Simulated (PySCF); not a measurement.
In(H)(F)2(AsH3) (AsF2H4In), SMILES [AsH3].[F][InH][F] (of its parts, which are bonded in the computed structure), neutral, multiplicity 1.

Geometry: B3LYP-D3(BJ)/def2-SVP. The structure was generated by enumeration; whether it is a known compound was not checked. The def2 effective core potentials stand for the cores of In; spin–orbit coupling is left out.

All values below come from TDDFT-CAM-B3LYP/def2-SVPD (PySCF).

Vertical excitations. Gas-phase values at a fixed geometry.

```json
[
 {"state": "S1", "energy (eV)": "6.79", "λ (nm)": "183", "f": "0.267", "main pairs": "HOMO→LUMO 76 %, HOMO→LUMO+1 14 %"},
 {"state": "S2", "energy (eV)": "6.96", "λ (nm)": "178", "f": "0.307", "main pairs": "HOMO→LUMO+1 71 %, HOMO→LUMO 17 %"},
 {"state": "S3", "energy (eV)": "7.25", "λ (nm)": "171", "f": "0.025", "main pairs": "HOMO→LUMO+2 62 %, HOMO−3→LUMO 16 %"},
 {"state": "S4", "energy (eV)": "7.32", "λ (nm)": "169", "f": "0.089", "main pairs": "HOMO−1→LUMO 34 %, HOMO−2→LUMO 24 %, HOMO→LUMO+2 8 %, HOMO−1→LUMO+1 6 %"},
 {"state": "S5", "energy (eV)": "7.38", "λ (nm)": "168", "f": "0.058", "main pairs": "HOMO−2→LUMO 43 %, HOMO−1→LUMO 16 %, HOMO−1→LUMO+1 9 %, HOMO−2→LUMO+1 9 %"},
 {"state": "S6", "energy (eV)": "7.51", "λ (nm)": "165", "f": "0.006", "main pairs": "HOMO−3→LUMO 55 %, HOMO→LUMO+2 17 %, HOMO−3→LUMO+1 10 %"},
 {"state": "S7", "energy (eV)": "7.66", "λ (nm)": "162", "f": "0.083", "main pairs": "HOMO−1→LUMO+1 48 %, HOMO→LUMO+3 25 %, HOMO−1→LUMO 9 %"},
 {"state": "S8", "energy (eV)": "7.83", "λ (nm)": "158", "f": "0.039", "main pairs": "HOMO→LUMO+3 22 %, HOMO→LUMO+4 19 %, HOMO−1→LUMO+1 17 %, HOMO−4→LUMO 9 %"},
 {"state": "S9", "energy (eV)": "8.06", "λ (nm)": "154", "f": "0.048", "main pairs": "HOMO→LUMO+4 33 %, HOMO→LUMO+3 26 %, HOMO−4→LUMO 13 %, HOMO−1→LUMO+1 5 %"},
 {"state": "S10", "energy (eV)": "8.14", "λ (nm)": "152", "f": "0.002", "main pairs": "HOMO−2→LUMO+1 61 %, HOMO−2→LUMO 14 %"},
 {"state": "T1", "energy (eV)": "5.76", "λ (nm)": "215", "f": "0", "main pairs": "HOMO→LUMO 74 %"},
 {"state": "T2", "energy (eV)": "6.20", "λ (nm)": "200", "f": "0", "main pairs": "HOMO−1→LUMO 56 %, HOMO→LUMO 12 %"},
 {"state": "T3", "energy (eV)": "6.25", "λ (nm)": "198", "f": "0", "main pairs": "HOMO→LUMO+1 44 %, HOMO→LUMO+2 28 %, HOMO→LUMO+4 12 %"},
 {"state": "T4", "energy (eV)": "6.43", "λ (nm)": "193", "f": "0", "main pairs": "HOMO→LUMO+2 48 %, HOMO→LUMO+1 23 %, HOMO→LUMO+5 10 %"}
]
```
Triplets are in the Tamm–Dancoff approximation, which puts them higher than full response would, so one can lie above its singlet here.
